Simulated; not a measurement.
Calculated with an electronic-structure code (gas phase, PBE0-D4/def2-TZVP geometries, no zero-point term in ΔE). CCSD(T)/CBS adds triple-zeta CCSD(T) − MP2 to the extrapolated MP2 energy (def2 sets, frozen cores). DFT in def2-TZVPP. B3LYP here is the variant with VWN-RPA as its local correlation; programs differ in this. Each species was taken in one conformer, which may not be the lowest.

Consider the formal exchange of groups at the Si–C bond: `C[Si](C)(C)CBCl` + `C[Si](C)(F)F` → `C[Si](C)(C)C[Si](C)(F)F` + `CBCl`.

`C[Si](C)(C)CBCl`:

Cartesian coordinates in Å:
```
C 1.528 0.398 -1.067
Si 0.265 -0.212 0.168
C 1.103 -0.620 1.792
C -0.612 -1.728 -0.496
C -1.011 1.165 0.517
B -1.860 1.432 -0.722
Cl -1.391 2.653 -1.902
H 1.067 0.644 -2.026
H 2.289 -0.367 -1.245
H 2.035 1.296 -0.704
H 1.600 0.258 2.212
H 1.860 -1.397 1.651
H 0.383 -0.984 2.530
H -1.075 -1.529 -1.465
H -1.397 -2.063 0.186
H 0.092 -2.554 -0.626
H -0.426 2.027 0.850
H -1.612 0.776 1.346
H -2.839 0.806 -0.999
```

`C[Si](C)(F)F`:

Cartesian coordinates in Å:
```
C -1.561 0.162 -0.296
Si 0.101 -0.624 -0.149
C 1.458 0.473 0.447
F -0.011 -1.878 0.831
F 0.512 -1.219 -1.572
H -1.535 0.999 -0.998
H -1.899 0.541 0.672
H -2.297 -0.561 -0.654
H 1.598 1.321 -0.227
H 2.400 -0.077 0.502
H 1.234 0.863 1.443
```

`C[Si](C)(C)C[Si](C)(F)F`:

```xyz
23

C     1.258    0.616   -1.861
Si    0.363   -0.705   -0.882
C     1.367   -2.288   -0.897
C    -1.328   -1.027   -1.614
C     0.182   -0.150    0.917
Si   -0.758    1.390    1.271
C    -0.899    1.870    3.049
F    -0.090    2.609    0.482
F    -2.236    1.255    0.677
H     0.697    1.553   -1.872
H     1.403    0.294   -2.895
H     2.243    0.824   -1.435
H     2.360   -2.133   -0.466
H     0.873   -3.077   -0.324
H     1.502   -2.653   -1.920
H    -1.940   -0.122   -1.619
H    -1.868   -1.788   -1.044
H    -1.239   -1.383   -2.644
H     1.189   -0.031    1.338
H    -0.291   -0.966    1.478
H    -1.405    1.090    3.623
H     0.089    2.029    3.488
H    -1.471    2.794    3.151
```

`CBCl`:

Z-matrix (Å, degrees):
```
C
B 1 1.548
H 1 1.097 2 109.5
H 1 1.090 2 114.9 3 123.3
H 1 1.097 2 108.9 3 -114.1
Cl 2 1.750 1 121.7 3 -125.1
H 2 1.194 1 122.7 3 55.2
```

Q: Is it downhill or uphill in electronic energy at CCSD(T)/CBS, and by how much? (An estimate is asked.)

A: the program gave: Uphill: ΔE = +0.09 eV.

Q: What do these levels give: BLYP-D4, r2SCAN-D4, B97M-V, B3LYP-D4, BLYP, r2SCAN, MP2/def2-SVP, CCSD(T)/def2-SVP, HF/def2-TZVPP, SCS-MP2/def2-TZVPP, CCSD(T)/def2-TZVPP, HF/CBS(def2)? (Best estimate.)

A: The calculation gave: BLYP-D4 0.08, r2SCAN-D4 0.09, B97M-V 0.09, B3LYP-D4 0.07, BLYP 0.10, r2SCAN 0.10, MP2/def2-SVP 0.05, CCSD(T)/def2-SVP 0.03, HF/def2-TZVPP 0.06, SCS-MP2/def2-TZVPP 0.10, CCSD(T)/def2-TZVPP 0.09, HF/CBS(def2) 0.07 eV.

Largest T1 diagnostic among the species: 0.011.

Leaving LDA and LC-ωPBE aside and taking each functional with its dispersion term where it has one, the values, not all of them listed here, spread over 0.05 eV, from BHLYP-D4 to PBE-QIDH. At CCSD(T), def2-SVP lies −0.06 eV from the extrapolated value and def2-TZVPP −0.00 eV.

Wall-clock times of runs on species here (7 to 23 atoms): BLYP-D4/def2-TZVPP single point (4 runs), 1.4 to 2.5 s each on 2 to 6 threads, plus one NVIDIA H100 GPU for 2 of the runs; BHLYP-D4/def2-TZVPP single point (4 runs), 1.9 to 4.9 s each on 2 to 6 threads, plus one NVIDIA H100 GPU for 2 of the runs; CCSD(T)/def2-SVP single point (4 runs), 1.1 to 4.8 s each on 2 to 6 threads, plus one NVIDIA H100 GPU for 2 of the runs; B3LYP-D4/def2-TZVPP single point (4 runs), 2.4 to 5.5 s each on 2 to 6 threads, plus one NVIDIA H100 GPU for 2 of the runs; PBE0-D4/def2-TZVP relaxation (4 runs), 9 to 32 s each on 2 to 6 threads, plus one NVIDIA H100 GPU for 2 of the runs; PBE0-D4/def2-TZVP vibrational analysis (2 runs), 52 s to 2 min each on 2 to 4 threads. The processor was Arm Neoverse V2 (where recorded). Some hosts and some GPUs were shared, and the program was a development build.
